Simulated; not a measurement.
Reactions of CH4O2Zn, SMILES `C[O][Zn][OH]`.

Calculated with an electronic-structure code (gas phase, PBE0-D4/def2-TZVP geometries, no zero-point term in ΔE). CCSD(T)/CBS adds triple-zeta CCSD(T) − MP2 to the extrapolated MP2 energy (def2 sets, frozen cores). This one scheme is used for every species. DFT in def2-TZVPP. Elements past krypton have def2 core potentials. For Sn outer-core shells are correlated without core-valence functions, which leaves a few kJ/mol of doubt a bond. Scalar relativity is left out up to krypton. Each species was taken in one conformer, which may not be the lowest.

```tsv
reaction	r2SCAN-D4 (kJ/mol)	CCSD/CBS(def2) (kJ/mol)	ωB97M-V (kJ/mol)	B2PLYP (kJ/mol)
`C[O][Zn][OH]` + `[OH][SnH2][SH]` → `[OH][Zn][SH]` + `C[O][SnH2][OH]`	-20	-26	-24	-20
`C[O][Zn][OH]` + CH₄ → `C[O][Zn][CH3]` + H₂O	47	47	42	50
`C[O][Zn][OH]` + `C[SiH2]C=O` → `O=C[SiH2][Zn][OH]` + `COC`	64	71	61	67
`C[O][Zn][OH]` + SiH₄ → `[OH][Zn][SiH3]` + CH₃OH	-14	-9	-16	-6
```

Problem. Give the CCSD(T)/CBS values in the same order. (Estimate.)

Solution. The calculation gave: -25, 46, 70, -9 kJ/mol.

Largest T1 diagnostic: 0.017, for `O=C[SiH2][Zn][OH]`.

Wall times of runs on species here: PBE0-D4/def2-TZVP vibrational analysis (11 runs), 0.8 s to 2.5 min each. They ran on 2 to 4 threads of various AMD EPYC and Arm Neoverse processors (where recorded), plus one NVIDIA H100 GPU for one of the runs. Some shared hosts and GPUs; development build.
